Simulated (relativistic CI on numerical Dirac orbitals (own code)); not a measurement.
**Energy levels of Po³⁵⁺**

Computed by Dirac-Coulomb-Breit CI, orbitals from a KLI potential per configuration, QED by a radiative potential, unscaled Slater integrals (own radial code, finite nucleus).

Configurations in the expansion (outside the closed core [Ar] 3d10): 4s²4p⁶4d¹⁰4f³, 4s²4p⁶4d⁹4f⁴, 4s²4p⁶4d¹⁰4f²5s, 4s²4p⁵4d¹⁰4f⁴, 4s²4p⁶4d¹⁰4f²5p, 4s²4p⁶4d¹⁰4f5s², 4s²4p⁶4d¹⁰4f5s5p, 4s²4p⁶4d¹⁰4f²5d, 4s4p⁶4d¹⁰4f⁴, 4s²4p⁶4d¹⁰4f5p², 4s²4p⁶4d¹⁰4f5s5d, 4s²4p⁶4d⁹4f²5s², 4s²4p⁶4d¹⁰4f²5f, 4s²4p⁶4d¹⁰4f²6s, 4s²4p⁶4d¹⁰4f5d², 4p⁶4d¹⁰4f⁵. Levels of other configurations are missing.

| No. | Configuration | Term | J | E (cm⁻¹) | % | Landé g | jj configuration (%) |
| --- | --- | --- | --- | --- | --- | --- | --- |
| 41 | 4s²4p⁶4d¹⁰4f³ | ²F° | 5/2 | 371813 | 97 | 0.864 | 4f5/2 4f7/2^2 (77) |
| 42 | 4d⁹4f⁴(5I) | ⁶I | 9/2 | 2023361 | 24 | 0.936 | 4d5/2^5 4f5/2^4 (78) |
| 43 | 4d⁹4f⁴(5I) | ⁶H | 7/2 | 2029569 | 29 | 0.774 | 4d5/2^5 4f5/2^4 (72) |
| 44 | 4d⁹4f⁴(5I) | ⁶H | 5/2 | 2045937 | 42 | 0.601 | 4d5/2^5 4f5/2^4 (63) |
| 45 | 4d⁹4f⁴(5I) | ⁶I | 11/2 | 2046566 | 30 | 0.990 | 4d5/2^5 4f5/2^3 4f7/2 (49) |
| 46 | 4d⁹4f⁴(5I) | ⁶G | 3/2 | 2054982 | 70 | 0.189 | 4d5/2^5 4f5/2^4 (65) |
| 47 | 4d⁹4f⁴(3F) | ⁴P | 1/2 | 2069978 | 31 | 1.657 | 4d5/2^5 4f5/2^4 (81) |
| 48 | 4d⁹4f⁴(5I) | ⁶I | 13/2 | 2071140 | 29 | 1.066 | 4d5/2^5 4f5/2^3 4f7/2 (60) |
| 49 | 4d⁹4f⁴(5I) | ⁶H | 11/2 | 2071313 | 27 | 1.046 | 4d5/2^5 4f5/2^3 4f7/2 (43) |
| 50 | 4d⁹4f⁴(3F) | ⁴D | 3/2 | 2074358 | 21 | 1.309 | 4d5/2^5 4f5/2^4 (73) |
| 51 | 4d⁹4f⁴(5I) | ⁶H | 9/2 | 2079239 | 24 | 1.164 | 4d5/2^5 4f5/2^3 4f7/2 (68) |
| 52 | 4d⁹4f⁴(5F) | ⁶D | 5/2 | 2082613 | 18 | 1.374 | 4d5/2^5 4f5/2^4 (66) |
| 53 | 4d⁹4f⁴(5I) | ⁴I | 9/2 | 2085622 | 29 | 0.956 | 4d5/2^5 4f5/2^3 4f7/2 (76) |
| 54 | 4d⁹4f⁴(5I) | ⁴L | 13/2 | 2088965 | 17 | 1.021 | 4d5/2^5 4f5/2^4 (50) |
| 55 | 4d⁹4f⁴(5F) | ⁶P | 3/2 | 2089246 | 38 | 1.892 | 4d5/2^5 4f5/2^3 4f7/2 (82) |
| 56 | 4d⁹4f⁴(5G) | ⁶F | 7/2 | 2089777 | 30 | 1.276 | 4d5/2^5 4f5/2^3 4f7/2 (75) |
| 57 | 4d⁹4f⁴(5G) | ⁶F | 5/2 | 2092139 | 42 | 1.272 | 4d5/2^5 4f5/2^3 4f7/2 (75) |
| 58 | 4d⁹4f⁴(5I) | ⁶K | 15/2 | 2093495 | 30 | 1.138 | 4d5/2^5 4f5/2^3 4f7/2 (57) |
| 59 | 4d⁹4f⁴(5I) | ⁶G | 7/2 | 2098916 | 26 | 0.890 | 4d5/2^5 4f5/2^3 4f7/2 (80) |
| 60 | 4d⁹4f⁴(5I) | ⁶G | 5/2 | 2102299 | 43 | 0.759 | 4d5/2^5 4f5/2^3 4f7/2 (76) |
| 61 | 4d⁹4f⁴(3F) | ⁴H | 9/2 | 2104322 | 22 | 1.071 | 4d5/2^5 4f5/2^4 (49) |
| 62 | 4f²(3H)5s | ⁴H | 7/2 | 2104534 | 83 | 0.701 | 4f5/2^2 5s (95) |
| 63 | 4d⁹4f⁴(5F) | ⁶H | 13/2 | 2105102 | 25 | 1.093 | 4d5/2^5 4f5/2^3 4f7/2 (62) |
| 64 | 4f²(3H)5s | ⁴H | 9/2 | 2111788 | 42 | 0.974 | 4f5/2^2 5s (94) |
| 65 | 4d⁹4f⁴(5I) | ⁴K | 11/2 | 2112152 | 34 | 0.948 | 4d5/2^5 4f5/2^3 4f7/2 (79) |
| 66 | 4d⁹4f⁴(5I) | ⁶K | 17/2 | 2112207 | 27 | 1.138 | 4d5/2^5 4f5/2^3 4f7/2 (60) |
| 67 | 4d⁹4f⁴(3K) | ⁴H | 7/2 | 2115111 | 39 | 0.896 | 4d5/2^5 4f5/2^3 4f7/2 (80) |
| 68 | 4d⁹4f⁴(5G) | ⁶H | 15/2 | 2115441 | 33 | 1.177 | 4d5/2^5 4f5/2^3 4f7/2 (51) |
| 69 | 4d⁹4f⁴(5G) | ⁶F | 1/2 | 2120241 | 37 | 0.739 | 4d5/2^5 4f5/2^3 4f7/2 (84) |
| 70 | 4d⁹4f⁴(5S) | ⁶D | 7/2 | 2120265 | 35 | 1.357 | 4d5/2^5 4f5/2^3 4f7/2 (72) |
| 71 | 4d⁹4f⁴(3G) | ⁴G | 11/2 | 2120892 | 22 | 1.224 | 4d5/2^5 4f5/2^3 4f7/2 (64) |
| 72 | 4d⁹4f⁴(5G) | ⁶G | 7/2 | 2121321 | 22 | 1.147 | 4d5/2^5 4f5/2^3 4f7/2 (57) |
| 73 | 4d⁹4f⁴(3G) | ⁴D | 5/2 | 2122354 | 29 | 1.328 | 4d5/2^5 4f5/2^3 4f7/2 (73) |
| 74 | 4d⁹4f⁴(3K) | ⁴M | 19/2 | 2124783 | 26 | 1.104 | 4d5/2^5 4f5/2^3 4f7/2 (77) |
| 75 | 4d⁹4f⁴(5I) | ⁴L | 15/2 | 2125553 | 24 | 1.082 | 4d5/2^5 4f5/2^3 4f7/2 (77) |
| 76 | 4d⁹4f⁴(3G) | ⁴H | 11/2 | 2126850 | 22 | 1.068 | 4d5/2^5 4f5/2^3 4f7/2 (73) |
| 77 | 4d⁹4f⁴(5S) | ⁶D | 9/2 | 2127374 | 26 | 1.172 | 4d5/2^5 4f5/2^3 4f7/2 (58) |
| 78 | 4d⁹4f⁴(1L) | ²K | 13/2 | 2128991 | 28 | 0.961 | 4d5/2^5 4f5/2^3 4f7/2 (88) |
| 79 | 4d⁹4f⁴(3F) | ⁴P | 3/2 | 2131499 | 19 | 1.302 | 4d5/2^5 4f5/2^3 4f7/2 (80) |
| 80 | 4d⁹4f⁴(3K) | ⁴M | 21/2 | 2131617 | 30 | 1.082 | 4d5/2^5 4f5/2^3 4f7/2 (86) |
| 81 | 4d⁹4f⁴(5S) | ⁶D | 9/2 | 2132435 | 25 | 1.203 | 4d5/2^5 4f5/2^3 4f7/2 (58) |
| 82 | 4f²(3F)5s | ⁴F | 3/2 | 2134492 | 78 | 0.487 | 4f5/2^2 5s (88) |
| 83 | 4s²4p⁶4d⁹4f⁴ | ⁴F | 7/2 | 2136774 | 17 | 1.089 | 4d5/2^5 4f5/2^3 4f7/2 (41) |
| 84 | 4d⁹4f⁴(3G) | ⁴D | 3/2 | 2138044 | 24 | 0.917 | 4d5/2^5 4f5/2^3 4f7/2 (72) |
| 85 | 4d⁹4f⁴(5F) | ⁶G | 9/2 | 2139274 | 17 | 1.116 | 4d5/2^5 4f5/2^3 4f7/2 (43) |

Energies count from the lowest computed level; ° marks odd parity. Percentages are summed over parent terms; the parents shown are those of the largest component, closed shells are left out there. Filled j subshells are mostly left out of the jj labels.

The mean weight of the leading LS term, summed over parents, in these 45 levels is 33 %, and that of the leading jj configuration (from the same eigenvectors) 69 %, so the LS labels are nominal.

At this charge energies of transitions that change n are usually good to better than 1 %, and those within a shell (Δn = 0) to a few per cent. Terms inside the open d or f shell come out too wide with unscaled integrals, by 10 to 20 % near the neutral atom and by less at high charge.

LS names give the leading component of a level, which can be under half, so a name can repeat, a term be missing and a line seem to break the LS rules.

Timing: the calculation behind this took 3.2 s on one thread (processor not recorded).
